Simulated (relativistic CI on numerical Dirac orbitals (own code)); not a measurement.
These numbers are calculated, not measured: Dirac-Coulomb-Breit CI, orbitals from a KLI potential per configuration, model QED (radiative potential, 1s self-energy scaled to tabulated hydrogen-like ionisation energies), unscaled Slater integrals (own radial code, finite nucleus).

Configuration list (outside the closed core [Ne]): 3s²3p⁶3d⁹, 3s²3p⁵3d¹⁰, 3s3p⁶3d¹⁰, 3s²3p⁶3d⁸4s, 3s²3p⁶3d⁸4p, 3s²3p⁶3d⁸4d, 3s²3p⁴3d¹⁰4s, 3s²3p⁵3d⁹4s, 3s²3p⁶3d⁸4f, 3s²3p⁴3d¹⁰4p, 3s²3p⁶3d⁷4s², 3s²3p⁵3d⁹4p, 3s²3p⁴3d¹⁰4d, 3s²3p⁶3d⁷4s4p, 3s3p⁵3d¹⁰4s, 3s²3p⁵3d⁹4d, 3s²3p⁶3d⁷4s4d, 3s²3p⁶3d⁸5s, 3s²3p⁶3d⁷4p², 3s²3p⁵3d⁸4s², 3s²3p⁵3d⁹4f, 3s3p⁵3d¹⁰4p, 3s²3p⁶3d⁸5p, 3s3p⁶3d⁹4s, 3s²3p⁶3d⁷4p4d, 3s²3p⁶3d⁸5d, 3s²3p⁵3d⁸4s4p, 3s3p⁵3d¹⁰4d, 3s²3p⁶3d⁸5f, 3s²3p⁶3d⁸5g, 3s²3p⁶3d⁷4d², 3p⁶3d¹⁰4s, 3s3p⁶3d⁹4p, 3s²3p⁵3d⁸4s4d, 3s²3p⁵3d⁸4p², 3s²3p⁴3d⁹4s². Levels of other configurations are missing.

At this charge energies of transitions that change n are usually good to better than 1 %, and those within a shell (Δn = 0) to a few per cent.

Outline of the computed level scheme of Sg LXXX. Lowest level of each configuration: 3s²3p⁶3d⁹ ²D5/2 at 0.00 eV; 3s²3p⁵3d¹⁰ ²P°3/2 at 997.69 eV; 3s3p⁶3d¹⁰ ²S1/2 at 3435.74 eV; 3s²3p⁶3d⁸4s ⁴F9/2 at 3661.62 eV; 3s²3p⁶3d⁸4p ⁴D°7/2 at 3846.14 eV.

Some strong electric-dipole decays among the lowest 45 levels: 3s3p⁶3d¹⁰ ²S1/2 → 3s²3p⁵3d¹⁰ ²P°3/2 (1.4e+14 s⁻¹); 3s²3p⁵3d¹⁰ ²P°1/2 → 3s²3p⁶3d⁹ ²D3/2 (1.2e+14 s⁻¹); 3s²3p⁶3d⁸4p ²P°3/2 → 3s²3p⁶3d⁹ ²D5/2 (1.0e+14 s⁻¹); 3s²3p⁶3d⁸4p ²D°3/2 → 3s²3p⁶3d⁹ ²D3/2 (9.5e+13 s⁻¹); 3s²3p⁶3d⁸4p ²D°5/2 → 3s²3p⁶3d⁹ ²D5/2 (7.7e+13 s⁻¹); 3s²3p⁶3d⁸4p ²D°5/2 → 3s²3p⁶3d⁹ ²D5/2 (6.4e+13 s⁻¹); 3s²3p⁶3d⁸4p ²F°7/2 → 3s²3p⁶3d⁹ ²D5/2 (6.3e+13 s⁻¹); 3s²3p⁶3d⁸4p ²F°7/2 → 3s²3p⁶3d⁹ ²D5/2 (5.9e+13 s⁻¹).

LS names give the leading component of a level, which can be under half, so a name can repeat, a term be missing and a line seem to break the LS rules.

Cost: the calculation behind this took 8.2 s (wall time) on one thread (processor not recorded).
